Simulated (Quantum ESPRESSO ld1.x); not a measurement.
Problem. Species: the polonium ion Po+. Configuration: [Hg] 6p3. All-electron calculation, scalar-relativistic Kohn-Sham, relativistic LDA (MacDonald-Vosko exchange, VWN5 correlation), spin-unpolarised, spherical densities, point nucleus. Program: ld1.x of Quantum ESPRESSO 7.5. Some entries of the table are withheld. Estimate them.

| orbital | occ. | eigenvalue (hartree) | <r^2> (bohr^2) | r(max) (bohr) |
|---|---|---|---|---|
| 1s | 2 | -3403.86 | 0.0003382 | 0.009524 |
| 2s | 2 | -615.201 | (1) | 0.05548 |
| 2p | 6 | -525.613 | 0.004385 | 0.04637 |
| 3s | 2 | -149.642 | 0.03280 | 0.1564 |
| 3p | 6 | -124.098 | 0.03413 | 0.1569 |
| 3d | 10 | -98.7877 | 0.02823 | (2) |
| 4s | 2 | -35.0190 | 0.1555 | 0.3505 |
| 4p | 6 | (3) | 0.1785 | 0.3705 |
| 4d | 10 | (4) | 0.1985 | 0.3753 |
| 4f | 14 | -6.71089 | 0.2190 | 0.3342 |
| 5s | 2 | -6.61285 | 0.7352 | 0.7539 |
| 5p | 6 | -4.21204 | 0.9568 | 0.8400 |
| 5d | 10 | -1.54258 | 1.586 | 0.9981 |
| 6s | 2 | -0.92700 | 4.566 | 1.775 |
| 6p | 3 | -0.48547 | 7.769 | 2.231 |
| 7s | 0 | -0.19073 | 29.69 | 4.620 |
| 6d | 0 | -0.13066 | 26.75 | 3.920 |
| 7p | 0 | -0.10860 | 55.65 | 6.225 |
| 5f | 0 | -0.03501 | 226.3 | 11.93 |

Solution. 
(1) 2s <r^2> (bohr^2): 0.005112
(2) 3d r(max) (bohr): 0.1277
(3) 4p eigenvalue (hartree): -26.6358
(4) 4d eigenvalue (hartree): -17.1594

Cost: the run behind this took 0.88 s (wall time) on one thread of Intel Xeon at 2.6 GHz. The host was shared with other jobs, which can slow a run.
